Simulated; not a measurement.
`CC[SiH2][AlH2]` + `CCN(C)C` → `CC[N](C)[AlH2]` + `CC[SiH2]C`  (formal exchange of groups at the Al–Si bond)

Computed with an electronic-structure code on PBE0-D4/def2-TZVP structures; ΔE is electronic, products minus reactants. CCSD(T)/CBS adds triple-zeta CCSD(T) − MP2 to the extrapolated MP2 energy (def2 sets, frozen cores). DFT in def2-TZVPP. B3LYP here is the variant with VWN-RPA as its local correlation; programs differ in this. One conformer a species, not always the lowest.

| level | ΔE (kJ/mol) | difference from CCSD(T)/CBS |
| --- | --- | --- |
| r2SCAN-D4 | -158.0 | -1.5 |
| PBE0-D4 | -144.4 | 12.1 |
| ωB97X-V | -151.1 | 5.4 |
| B2PLYP | -160.1 | -3.6 |
| PBE | -141.7 | 14.8 |
| r2SCAN | -157.8 | -1.3 |
| PBE0 | -143.4 | 13.1 |
| B3LYP | -155.1 | 1.4 |
| MP2/def2-TZVPP | -166.0 | -9.5 |
| SCS-MP2/def2-TZVPP | -162.5 | -6.0 |
| CCSD/def2-TZVPP | -154.1 | 2.4 |
| HF/def2-QZVPP | -153.8 | 2.7 |
| MP2/def2-QZVPP | -167.7 | -11.2 |
| SCS-MP2/def2-QZVPP | -164.2 | -7.7 |
| HF/CBS(def2) | -154.0 | 2.5 |
| CCSD/CBS(def2) | -156.2 | 0.3 |
| CCSD(T)/CBS | -156.5 | 0 |

Largest T1 diagnostic among the species: 0.012.

CCSD(T)/CBS has its own doubt, a few kJ/mol and more with outer-core shells, so smaller differences from it don't rank the levels.

Wall times of runs on species here (13 to 16 atoms): PBE0-D4/def2-TZVPP single point (4 runs), 1.9 to 9 s each on 2 to 4 threads; PBE0-D4/def2-TZVP vibrational analysis (3 runs), 1.9 to 3.3 min each on 2 to 4 threads, plus one NVIDIA H100 GPU for one of the runs. They ran on Arm Neoverse V1 or Intel Xeon Platinum 8488C (where recorded). Some hosts and some GPUs were shared, and the program was a development build.
